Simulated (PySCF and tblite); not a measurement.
Results of a calculation; reference values are marked as such.
4 regioisomers of C₇H₁₀O:

```json
{"isomer": "A", "SMILES": "[OH:1][C@@H:2]1[C@H:3]2[CH:4]=[CH:5][C@@H:6]1[CH2:7][CH2:8]2"}
{"isomer": "B", "SMILES": "[OH:1][C@:2]12[CH:3]=[CH:4][C@H:5]([CH2:6][CH2:7]1)[CH2:8]2"}
{"isomer": "C", "SMILES": "[OH:1][C@@H:2]1[CH2:3][C@H:4]2[CH:5]=[CH:6][C@@H:7]1[CH2:8]2"}
{"isomer": "D", "SMILES": "[OH:1][C:2]1=[CH:3][C@H:4]2[CH2:5][CH2:6][C@@H:7]1[CH2:8]2"}
```

Each isomer is a Boltzmann average at 298.15 K over at most 3 conformers: GFN2-xTB geometries, energies B3LYP/def2-SVP (IEF-PCM, dichloromethane) (D3(BJ) added where defined), GFN2-xTB thermal terms. Programs: PySCF with density fitting and tblite.

**Question.** Rank the isomers by free energy at 298.15 K.

**Answer.** 
```tsv
isomer	ΔG (kcal/mol)	ΔE, lowest conformer	conformers	largest weight %	rms dipole (D)
D	0.0	0.0	2	71	1.58
A	2.9	3.8	2	89	1.64
B	3.2	3.7	1	100	1.57
C	4.9	5.6	3	59	1.65
```

ΔG is for one enantiomer.

The search found a single conformer for at least one isomer; other rotamers may be missing.

The calculation behind this (18 atoms in its input) took 8.9 min (wall time) on one thread of Arm Neoverse V1, with a peak memory of 1.2 GiB. The host was shared, so the time is rough.
